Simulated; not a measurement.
Reactions of CH$_{5}$ClGeO, SMILES `[OH][GeH2][CH2]Cl`.

Gas-phase electronic energies from the program, PBE0-D4/def2-TZVP geometries. CCSD(T)/CBS adds triple-zeta CCSD(T) − MP2 to the extrapolated MP2 energy (def2 sets, frozen cores). This one scheme is used for every species, atoms too. Functionals use def2-TZVPP. Open shells (•) are unrestricted, without spin–orbit coupling. Spin–orbit coupling would lower the free atoms: a little for C, Cl, O; clearly for Ge. Bonds to Ge, Se are less sure, by a few kJ/mol each and by 10 to 20 or more in all where they break to atoms, as the def2 sets lack core-valence functions. Scalar relativity is left out up to krypton. One conformer a species, not always the lowest.

| reaction | r2SCAN-D4 (kcal/mol) |
| --- | --- |
| `[OH][GeH2][CH2]Cl` + H₂ → `Cl[CH2][GeH3]` + H₂O | 3.2 |
| `[OH][GeH2][CH2]Cl` → `[CH2][GeH2][OH]`• + Cl• | 81.6 |
| `[OH][GeH2][CH2]Cl` → C• + Cl• + Ge• + 5 H• + O• | 698.5 |
| `[OH][GeH2][CH2]Cl` + H₂Se → `Cl[CH2][GeH2][SeH]` + H₂O | -7.0 |
| `[OH][GeH2][CH2]Cl` + `CBC=S` → `CB(C=S)CCl` + `[OH][GeH3]` | -4.5 |
| `[OH][GeH2][CH2]Cl` + NH₃ → `N[CH2][GeH2][OH]` + HCl | 5.4 |
| `[OH][GeH2][CH2]Cl` + `N[SiH](O)O` → `[OH][GeH2][NH][SiH](O)O` + `CCl` | -13.0 |
| `[OH][GeH2][CH2]Cl` + `C#C` → `C#[C][GeH2][CH2]Cl` + H₂O | 3.1 |
| `[OH][GeH2][CH2]Cl` + `O[Si](F)(F)[SiH3]` → `[OH][GeH2][SiH3]` + `O[Si](F)(F)CCl` | -8.1 |
| `[OH][GeH2][CH2]Cl` + NH₃ → `[NH2][GeH2][CH2]Cl` + H₂O | 6.7 |

**Question.** Give the CCSD(T)/CBS values in the same order. (Estimate.)

**Answer.** Computed: 1.7, 86.0, 701.1, -8.2, -4.3, 5.2, -12.6, 1.7, -6.7, 5.3 kcal/mol.

Largest T1 diagnostic: 0.019, for `CBC=S`.

Wall times of runs on species here (2 to 13 atoms): PBE0-D4/def2-TZVPP single point (22 runs), 0.05 to 12 s each on 2 to 4 threads, plus one NVIDIA H100 GPU for one of the runs; PBE0-D4/def2-TZVP vibrational analysis (18 runs), 0.15 s to 4.4 min each on 2 to 4 threads, plus one NVIDIA H100 GPU for one of the runs. They ran on various AMD EPYC, Arm Neoverse and Intel Xeon processors (where recorded). Some hosts and some GPUs were shared with other jobs. The program was a development build.
